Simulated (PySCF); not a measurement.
Steps of a relaxation of [Sm(CO)2]3+

[Sm(CO)2]3+ (singlet in the valence; each metal's 4f electrons, 5 of them, lie in its core potential, out of spins and levels). PySCF 2.14.0, RKS PBE, Sm lcecp-1-SVP with ECP51, C def2-SVP, O def2-SVP; non-relativistic Hamiltonian with scalar-relativistic core potentials where named; density fitting; no spin-orbit coupling. Origin of the start: displaced along the imaginary mode. Columns: position (Å) and force (eV/Å). Energies are counted from the last step; some of the 15 steps are shown. Forces carry noise of the integration grid, about 0.01 to 0.03 eV/Å.

Run from Python with OMP_NUM_THREADS=2. Where DIIS fails, smearing, a level shift and second-order steps follow.
It took 35 s on 2 threads of Arm Neoverse V2, with other jobs on the host, from the converged density of the start.

```xyz
5
step 0  E = 0.193 eV
Sm   -0.0033    0.0843    0.0000     0.00    0.08    0.00
C     0.0079   -0.2008    2.6992     0.00    0.00    0.04
O     0.0099   -0.2498    3.8265     0.00   -0.04   -0.14
C     0.0079   -0.2008   -2.6992     0.00    0.00   -0.04
O     0.0099   -0.2498   -3.8265     0.00   -0.04    0.14
```

```xyz
5
step 5  E = 0.054 eV
Sm   -0.0332    0.8416    0.0000     0.01   -0.17    0.00
C     0.0098   -0.2482    2.4798    -0.01    0.12   -0.02
O     0.0229   -0.5810    3.5580     0.00   -0.04   -0.21
C     0.0098   -0.2482   -2.4798    -0.01    0.12    0.02
O     0.0229   -0.5810   -3.5580     0.00   -0.04    0.21
```

```xyz
5
step 9  E = 0.020 eV
Sm   -0.0422    1.0685    0.0000     0.00   -0.03    0.00
C     0.0100   -0.2543    2.2871     0.00    0.02    0.36
O     0.0272   -0.6884    3.3294     0.00    0.00   -0.32
C     0.0100   -0.2543   -2.2871     0.00    0.02   -0.36
O     0.0272   -0.6884   -3.3294     0.00    0.00    0.32
```

Problem. Where does the relaxation end?

Solution. It converges at step 14 in C2v:
```xyz
5
step 14  E = 0
Sm   -0.0484    1.2259    0.0000
C     0.0083   -0.2107    2.2256
O     0.0320   -0.8107    3.1792
C     0.0083   -0.2107   -2.2256
O     0.0320   -0.8107   -3.1792
```

Problem. How did the contacts change?

Solution. 
| contact | start (Å) | end (Å) |
| --- | --- | --- |
| Sm1–C2 (CO) | 2.714 | 2.650 |
| Sm1–C4 (CO) | 2.714 | 2.650 |


An lcecp potential fixes the number of 4f electrons, so in runs with it no electron can move into or out of that shell.
